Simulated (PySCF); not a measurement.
## Electron correlation in Fm (fermium, neutral)

[Rn] 5f12 7s2, one real determinant. Computed with PySCF 2.14 in cc-pVTZ-X2C, with the spin-free X2C one-electron Hamiltonian (Gaussian nucleus). Frozen: [Kr] 4d10 4f14; 40 electrons correlated.

MP2 pair energies summed by pair of shells (mhartree):

```csv
pair,energy,share (%)
5f-5f,-496.84,25.1
5f-6p,-375.85,19.0
5d-5f,-336.96,17.0
5d-5d,-114.87,5.8
6p-6p,-109.36,5.5
5d-6p,-83.00,4.2
5f-6s,-78.95,4.0
5p-5d,-71.79,3.6
5p-5f,-68.83,3.5
5f-7s,-36.07,1.8
5d-6s,-35.73,1.8
6p-7s,-33.05,1.7
6s-6p,-29.71,1.5
5p-5p,-17.75,0.9
7s-7s,-17.69,0.9
5s-5d,-14.91,0.8
5p-6p,-12.62,0.6
5s-5f,-11.04,0.6
5s-5p,-9.56,0.5
5p-6s,-7.89,0.4
6s-6s,-5.09,0.3
5d-7s,-3.41,0.2
5s-5s,-1.61,0.1
5s-6p,-1.47,0.1
6s-7s,-1.45,0.1
5s-6s,-0.76,0.0
5p-7s,-0.53,0.0
5s-7s,-0.05,0.0
```

Total MP2 correlation energy: -1976.8 mhartree.

Same-spin part -739.79 and opposite-spin part -1237.1 mhartree; SCS-MP2 scales them by 1/3 and 6/5 to -1731.1 mhartree.

The reference is one real determinant that mixes LS terms of this configuration.

This basis was not built for core-valence correlation, so the inner-shell part is incomplete.

Cost: the PySCF run behind this needed 10 s on one thread of Arm Neoverse V2. The host was shared with other jobs, which can slow a run. Work shared with other runs, such as the integrals, isn't counted.
